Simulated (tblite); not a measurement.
C3H3FN2OS.
Z-matrix (Å and degrees, GFN2-xTB geometry), rows numbered from 1:
```
C 
S   1  1.8156
C   2  1.7136  1   97.76
N   3  1.2983  2  127.58  1    -0.04
N   4  1.3519  3  106.89  2  -180.00
C   5  1.2794  4  106.11  3    -0.00
F   6  1.3019  5  127.87  4   180.00
O   6  1.3487  5  114.14  4     0.01
H   1  1.0843  2  109.01  3   -60.15
H   1  1.0846  2  106.51  3  -179.96
H   1  1.0843  2  108.99  3    60.25
```

Method: GFN2-xTB as coded in tblite; computed harmonic values from a numerical Hessian at the method's own geometry, unscaled. This tight-binding method is rough: wavenumbers can miss measured ones by several per cent, in bad cases by 10 to 20. One conformer, not necessarily the lowest.

Harmonic wavenumbers (cm⁻¹): 73.6, 89.7, 149.4, 186.2, 269.1, 345.2, 446.5, 481.1, 662.4, 675.1, 702.5, 732.7, 952.0, 953.3, 963.6, 1029.4, 1133.6, 1184.8, 1274.7, 1314.4, 1419.2, 1424.4, 1463.7, 1638.5, 3053.8, 3062.6, 3073.2.

A = 5721, B = 1043, C = 887.2 MHz; mass 133.995 u (most abundant isotopes); point group Cs, symmetry number 1.

Problem. What is the zero-point energy?

Solution. Half the sum of the wavenumbers: 14377 cm⁻¹ = 171.99 kJ/mol.

Problem. What is S at 298.15 K and 1 bar for an ideal gas of classical rigid rotors and harmonic oscillators?

Solution. Translation 169.94, rotation 119.23, vibration 78.91: S = 368.1 J/(mol K).

Problem. And Cp and H(298.15 K) − H(0)?

Solution. Cp = 115.93 J/(mol K), of which vibrations give 82.67 (their classical limit is 27 R = 224.5); H(298.15 K) − H(0) = 22.55 kJ/mol without the zero-point energy, 12.63 from vibrations.

Problem. Blend soft modes into free rotors: weight 1/[1 + (100 cm⁻¹/ν̃)⁴] for the oscillator and the rest for a rotor with moment μB/(μ + B), μ = h/(8π²ν), B = 10⁻⁴⁴ kg m². What vibrational entropy results?

Solution. 74.10 J/(mol K) in place of 78.91, which changes −T·S at 298.15 K by +1.43 kJ/mol.

Problem. Which modes carry the vibrational entropy at 298.15 K?

Solution. 73.6 cm⁻¹: 16.96; 89.7 cm⁻¹: 15.34; 149.4 cm⁻¹: 11.21; 186.2 cm⁻¹: 9.48; 269.1 cm⁻¹: 6.70; 345.2 cm⁻¹: 4.97 J/(mol K); the other 21 give 14.24 together.

Hindered rotation and anharmonicity are outside this model. Other conformers, if any are populated, would add a mixing term that is left out.

On an Arm Neoverse V2 with one thread (shared host), this took 0.24 s of wall time. The figure is for the frequency step alone.
